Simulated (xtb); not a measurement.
All values below come from GFN2-xTB (xtb).

```
xtb start.xyz --ohess tight --gfn 2 --chrg 0 --uhf 0 --iterations 400

# start.xyz
4

S     -1.287683     0.532930     0.108244
Si     0.788999     1.036673    -0.083499
Cl     1.954038    -0.708567     0.049642
H     -1.455355    -0.861036    -0.074387
```

Output:

```
[...]
          :  Hamiltonian                  GFN2-xTB          :
          :  restarted?                      false          :
          :  GBSA solvation                  false          :
          :  PC potential                    false          :
          :  electronic temp.          300.0000000     K    :
          :  accuracy                    1.0000000          :
          :  -> integral cutoff          0.2500000E+02      :
          :  -> integral neglect         0.1000000E-07      :
          :  -> SCF convergence          0.1000000E-05 Eh   :
          :  -> wf. convergence          0.1000000E-03 e    :
          :  Broyden damping             0.4000000          :
          :  net charge                          0          :
          :  unpaired electrons                  0          :
          ...................................................

 iter      E             dE          RMSdq      gap      omega  full diag
   1    -10.0801524 -0.100802E+02  0.247E-04    2.55       0.0  T
   2    -10.0801524 -0.194884E-10  0.197E-04    2.55     253.4  T
   3    -10.0801524 -0.192966E-10  0.165E-04    2.55     303.0  T

   *** convergence criteria satisfied after 3 iterations ***

         #    Occupation            Energy/Eh            Energy/eV
      -------------------------------------------------------------
         1        2.0000           -1.0636312             -28.9429
       ...           ...                  ...                  ...
         3        2.0000           -0.6234067             -16.9638
         4        2.0000           -0.4941544             -13.4466
         5        2.0000           -0.4531467             -12.3307
         6        2.0000           -0.4483748             -12.2009
         7        2.0000           -0.4354919             -11.8503
         8        2.0000           -0.3910996             -10.6424
         9        2.0000           -0.3747568             -10.1977 (HOMO)
        10                         -0.2810776              -7.6485 (LUMO)
        11                         -0.2126309              -5.7860
        12                         -0.1952256              -5.3124
        13                         -0.1391791              -3.7873
        14                         -0.0715604              -1.9473
       ...                                ...                  ...
        28                          0.6485998              17.6493
      -------------------------------------------------------------
                  HL-Gap            0.0936792 Eh            2.5491 eV
             Fermi-level           -0.3279172 Eh           -8.9231 eV


         :::::::::::::::::::::::::::::::::::::::::::::::::::::
         ::                     SUMMARY                     ::
         :::::::::::::::::::::::::::::::::::::::::::::::::::::
         :: total energy             -10.059176823236 Eh    ::
         :: gradient norm              0.000144931779 Eh/a0 ::
         :: HOMO-LUMO gap              2.549140613797 eV    ::
         ::.................................................::
         :: SCC energy               -10.080152321378 Eh    ::
         :: -> isotropic ES            0.016716112124 Eh    ::
         :: -> anisotropic ES         -0.003957934679 Eh    ::
         :: -> anisotropic XC         -0.006089458690 Eh    ::
         :: -> dispersion             -0.002975860839 Eh    ::
         :: repulsion energy           0.020975498142 Eh    ::
         :: add. restraining           0.000000000000 Eh    ::
         :: total charge               0.000000000000 e     ::
         :::::::::::::::::::::::::::::::::::::::::::::::::::::

           -------------------------------------------------
          |                Numerical Hessian                |
           -------------------------------------------------
step length          :   0.00500
SCC accuracy         :   0.30000
Hessian scale factor :   1.00000
frozen atoms in %    :   0.00000    0
RMS gradient         :   0.00014
estimated CPU  time      0.00 min
estimated wall time      0.00 min

writing file <hessian>.

 projected vibrational frequencies (cm⁻¹)
eigval :       -0.00    -0.00    -0.00     0.00     0.00     0.00
eigval :      176.06   226.21   414.40   454.49   636.02  2440.64
           -------------------------------------------------
          |                Property Printout                |
           -------------------------------------------------

    * Orbital Energies and Occupations

         #    Occupation            Energy/Eh            Energy/eV
      -------------------------------------------------------------
         1        2.0000           -1.0636315             -28.9429
         2        2.0000           -0.7251562             -19.7325
         3        2.0000           -0.6234063             -16.9637
         4        2.0000           -0.4941541             -13.4466
         5        2.0000           -0.4531467             -12.3307
         6        2.0000           -0.4483748             -12.2009
         7        2.0000           -0.4354916             -11.8503
         8        2.0000           -0.3910994             -10.6424
         9        2.0000           -0.3747564             -10.1976 (HOMO)
        10                         -0.2810769              -7.6485 (LUMO)
        11                         -0.2126303              -5.7860
        12                         -0.1952251              -5.3123
        13                         -0.1391786              -3.7872
        14                         -0.0715598              -1.9472
        15                         -0.0464438              -1.2638
        16                         -0.0431848              -1.1751
        17                         -0.0108426              -0.2950
        18                         -0.0063412              -0.1726
        19                          0.0071057               0.1934
        20                          0.0151206               0.4115
       ...                                ...                  ...
        28                          0.6486005              17.6493
      -------------------------------------------------------------
                  HL-Gap            0.0936795 Eh            2.5491 eV
             Fermi-level           -0.3279167 Eh           -8.9231 eV

     #   Z          covCN         q      C6AA      α(0)
Molecule has the following symmetry elements: (sigma)
It seems to be the Cs point group
     1  16 S        1.802    -0.375   157.500    21.123
     2  14 Si       1.674     0.474   181.619    28.653
     3  17 Cl       0.809    -0.275   107.798    15.883
     4   1 H        0.923     0.175     1.232     1.736

 Mol. C6AA /au·bohr⁶  :       1382.967795
 Mol. C8AA /au·bohr⁸  :      73039.600948
 Mol. α(0) /au        :         67.395520

Wiberg/Mayer (AO) data.
largest (>0.10) Wiberg bond orders for each atom

 ---------------------------------------------------------------------------
     #   Z sym  total        # sym  WBO       # sym  WBO       # sym  WBO
 ---------------------------------------------------------------------------
     1  16 S    2.217 --     2 Si   1.226     4 H    0.946
     2  14 Si   2.402 --     1 S    1.226     3 Cl   1.155
     3  17 Cl   1.202 --     2 Si   1.155
     4   1 H    0.969 --     1 S    0.946
 ---------------------------------------------------------------------------

Topologies differ in total number of bonds
Writing topology from bond orders to xtbtopo.mol

molecular dipole:
                 x           y           z       tot (Debye)
 q only:        0.353       0.733       0.007
   full:        0.636      -0.344      -0.006       1.839
molecular quadrupole (traceless):
                xx          xy          yy          xz          yz          zz
 q only:       -4.044       6.304       3.113       0.094      -0.012       0.932
  q+dip:       -3.522       3.347       1.518       0.061      -0.025       2.005
   full:       -3.568       2.606       0.518       0.059      -0.046       3.049

           -------------------------------------------------
          |                Geometry Summary                 |
           -------------------------------------------------

      molecular mass/u    :       96.6111645
   center of mass at/Å    :        0.4063077       0.1904797      -0.0006749
  moments of inertia/u·Å² :        0.3788750E+02   0.1835965E+03   0.2214840E+03
rotational constants/cm⁻¹ :        0.4449391E+00   0.9181893E-01   0.7611220E-01

 * 2 selected distances

     #   Z          #   Z                                           value/Å
     2  14 Si       3  17 Cl                                      2.0647952 (max)
     1  16 S        4   1 H                                       1.3266192 (min)

 * 2 distinct bonds (by element types)

   Z      Z             #   av. dist./Å        max./Å        min./Å
   1 H   16 S           1     1.3266192     1.3266192     1.3266192
  14 Si  17 Cl          1     2.0647952     2.0647952     2.0647952

           -------------------------------------------------
          |               Frequency Printout                |
           -------------------------------------------------
 projected vibrational frequencies (cm⁻¹)
eigval :       -0.00    -0.00    -0.00     0.00     0.00     0.00
eigval :      176.06   226.21   414.40   454.49   636.02  2440.64
 reduced masses (amu)
   1: 32.89   2: 33.65   3: 31.31   4: 32.35   5: 30.17   6: 29.02   7: 31.35   8:  3.40
   9: 30.37  10: 29.80  11:  3.57  12:  1.95
 IR intensities (km·mol⁻¹)
   1:  0.54   2:  0.69   3:  0.02   4:  0.16   5:  0.01   6:  0.01   7:  9.62   8: 40.47
   9: 66.62  10: 96.57  11: 11.54  12:128.40
 Raman intensities (Ä⁴*amu⁻¹)
   1:  0.00   2:  0.00   3:  0.00   4:  0.00   5:  0.00   6:  0.00   7:  0.00   8:  0.00
   9:  0.00  10:  0.00  11:  0.00  12:  0.00
 output can be read by thermo (or use thermo option).
 writing <g98.out> molden fake output.
 recommended (thermochemical) frequency scaling factor: 1.0
           -------------------------------------------------
          |             Thermodynamic Functions             |
           -------------------------------------------------

cs  symmetry found (for desy threshold:  0.10E+00) used in thermo

          ...................................................
          :                      SETUP                      :
          :.................................................:
          :  # frequencies                           6      :
          :  # imaginary freq.                       0      :
          :  linear?                             false      :
          :  only rotor calc.                    false      :
          :  symmetry                               cs      :
          :  rotational number                       1      :
          :  scaling factor                  1.0000000      :
          :  rotor cutoff                   50.0000000 cm⁻¹ :
          :  imag. cutoff                  -20.0000000 cm⁻¹ :
          :.................................................:

    mode    ω/cm⁻¹     T·S(HO)/kcal·mol⁻¹    T·S(FR)/kcal·mol⁻¹   T·S(vib)
   ------------------------------------------------------------------------
       1    176.06    -0.70654 ( 99.35%)    -0.68344 (  0.65%)    -0.70639
       2    226.21    -0.56912 ( 99.76%)    -0.60925 (  0.24%)    -0.56922
   ------------------------------------------------------------------------

   temp. (K)  partition function   enthalpy   heat capacity  entropy
                                   cal/mol     cal/K/mol   cal/K/mol   J/K/mol
 298.15  VIB   3.59                 1140.156      7.414      6.364
         ROT  0.948E+05              888.752      2.981     25.754
         INT  0.340E+06             2028.908     10.395     32.119
         TR   0.919E+27             1481.254      4.968     39.597
         TOT                        3510.1622    15.3630    71.7158   300.0589

       T/K    H(0)-H(T)+PV         H(T)/Eh          T*S/Eh         G(T)/Eh
   ------------------------------------------------------------------------
    298.15    0.559380E-02    0.154989E-01    0.340745E-01   -0.185756E-01
   ------------------------------------------------------------------------

         :::::::::::::::::::::::::::::::::::::::::::::::::::::
         ::                  THERMODYNAMIC                  ::
         :::::::::::::::::::::::::::::::::::::::::::::::::::::
         :: total free energy         -10.077752445201 Eh   ::
         ::.................................................::
         :: total energy              -10.059176823273 Eh   ::
         :: zero point energy           0.009905070534 Eh   ::
         :: G(RRHO) w/o ZPVE           -0.028480692462 Eh   ::
         :: G(RRHO) contrib.           -0.018575621928 Eh   ::
         :::::::::::::::::::::::::::::::::::::::::::::::::::::

optimized geometry written to: xtbopt.xyz

           -------------------------------------------------
          | TOTAL ENERGY              -10.059176823273 Eh   |
          | TOTAL ENTHALPY            -10.043677953248 Eh   |
          | TOTAL FREE ENERGY         -10.077752445201 Eh   |
          | GRADIENT NORM               0.000144908981 Eh/α |
          | HOMO-LUMO GAP               2.549149113268 eV   |
           -------------------------------------------------

------------------------------------------------------------------------
```

Cost: about 0.14 core-seconds (a rough figure).
